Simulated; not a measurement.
Program: an electronic-structure code. Geometries: PBE0-D4/def2-TZVP. ΔE: electronic, gas phase. CBS: MP2 limit from def2 TZ/QZ plus the TZ coupled-cluster correction, frozen cores. This one scheme is used for every species. DFT in def2-TZVPP. One conformer a species, not always the lowest.

Reaction (ligand exchange at the Si–O bond): tetramethyl orthosilicate + CH₃SH → `CO[Si](OC)(OC)SC` + CH₃OH

| species | PBE0-D4 energy (Eh) |
| --- | --- |
| `CO[Si](OC)(OC)OC` | -749.77617 |
| CH₃SH | -438.53959 |
| `CO[Si](OC)(OC)SC` | -1072.65849 |
| CH₃OH | -115.64111 |

Question: Work out ΔE.

Answer: ΔE = (-1072.65849) + (-115.64111) − (-749.77617) − (-438.53959) = 0.01616 Eh = +10.1 kcal/mol. CCSD(T)/CBS gives +12.1 kcal/mol.

Largest T1 diagnostic among the species: 0.011.

At CCSD(T), def2-SVP lies +0.7 kcal/mol from the extrapolated value and def2-TZVPP +1.1 kcal/mol. From PBE to PBE0 (25 % exact exchange), in def2-TZVPP and without D4, ΔE moves by +1.3 kcal/mol.

Wall times of runs on species here: CCSD(T)/def2-TZVPP single point (4 runs), 1.4 to 84 s each. They ran on 2 to 6 threads of AMD EPYC 7R13 or Intel Xeon 6975P-C (where recorded), plus one NVIDIA H100 GPU for 2 of the runs. Some shared hosts and GPUs; development build.
